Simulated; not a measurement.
Program: an electronic-structure code.

Input:

```yaml
crystal:
  periodic: [false, false, false]
  atoms:
    - { symbol: W, position_ang: [0.214526, 0.214526, 0.964754] }
    - { symbol: Cl, position_ang: [-1.249614, -1.249614, 1.964568] }
    - { symbol: Cl, position_ang: [2.421356, -0.260127, 0.48632] }
    - { symbol: Cl, position_ang: [-0.260127, 2.421356, 0.48632] }
    - { symbol: H, position_ang: [-1.086828, 0.274919, -0.289397] }
    - { symbol: H, position_ang: [0.274919, -1.086828, -0.289397] }
    - { symbol: H, position_ang: [-0.457714, -0.457714, -0.635264] }
    - { symbol: F, position_ang: [0.813484, 0.813484, 2.672096] }
magnetization:
  spin_polarized: true
  initial_magnetization: 1
basis:
  gaussian: { orbitals: def2-SVP }
hamiltonian:
  xc: pbe
  dispersion: d4
neb:
  order_check: false
  images: 7
  f_tol: 0.05
  max_iterations: 8
  max_displacement: 0.5
  optimiser: fire
  final_atoms:
    - { symbol: W, position_ang: [0.214526, 0.214526, 0.964754] }
    - { symbol: Cl, position_ang: [-1.249614, -1.249614, 1.964568] }
    - { symbol: Cl, position_ang: [2.421356, -0.260127, 0.48632] }
    - { symbol: Cl, position_ang: [-0.260127, 2.421356, 0.48632] }
    - { symbol: H, position_ang: [-1.086828, 0.274919, -0.289397] }
    - { symbol: H, position_ang: [0.274919, -1.086828, -0.289397] }
    - { symbol: H, position_ang: [-0.457714, -0.457714, -0.635264] }
    - { symbol: F, position_ang: [0.813484, 0.813484, 2.672096] }
  initial_path: idpp
```

Launched with:

```bash
$ dft run input.yaml --threads 4 --pin off --max-ram 5120MiB --backend cpu --events-out ev --progress --plain --runs-dir out
```

**Question.** Does this input run?

**Answer.** The program refused the input.

```
Error: invalid value for `neb.final_atoms`: is identical to crystal.atoms — the two endpoints must differ for a path to exist
```

The PBE-D4/def2-SVP path search behind this (8 atoms in its input) lasted 0.03 s of wall time on 4 threads of Intel Xeon Platinum 8259CL (Skylake/Cascade Lake). The host was shared with other jobs. The program was a development build.
